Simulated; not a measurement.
Polarisability of the uranium ion U2+, [Rn] 5f4, at imaginary frequency. All-electron calculation, scalar-relativistic Kohn-Sham, LDA (Slater exchange, Perdew-Wang correlation), spin-polarised, spherical densities, finite nucleus; open shells are filled with parallel spins first (spin-orbit coupling, left out, can overturn this in heavy ions); Fermi nuclear charge, rms radius 5.8571 fm. Program: a radial shooting solver on a logarithmic mesh with Libxc functionals. Response by self-consistent Sternheimer equations with the Hartree and adiabatic LDA kernel, the relativistic mass of each level held fixed and spin-orbit coupling left out.

| w (hartree) | alpha1(iw) (bohr^3) |
|---|---|
| 0.00266 | 26.51 |
| 0.0143 | 24.95 |
| 0.0360 | 19.92 |
| 0.0697 | 15.06 |
| 0.118 | 12.57 |
| 0.186 | 11.33 |
| 0.280 | 10.44 |
| 0.413 | 9.405 |
| 0.605 | 8.010 |
| 0.892 | 6.227 |
| 1.35 | 4.283 |
| 2.12 | 2.548 |
| 3.59 | 1.271 |
| 6.94 | 0.4795 |
| 17.5 | 0.1091 |

Static values: alpha1 = 26.58 bohr^3 (3.938 angstrom^3; uncoupled 108.0).

The calculation behind this took 3.1 s on one thread (processor not recorded).
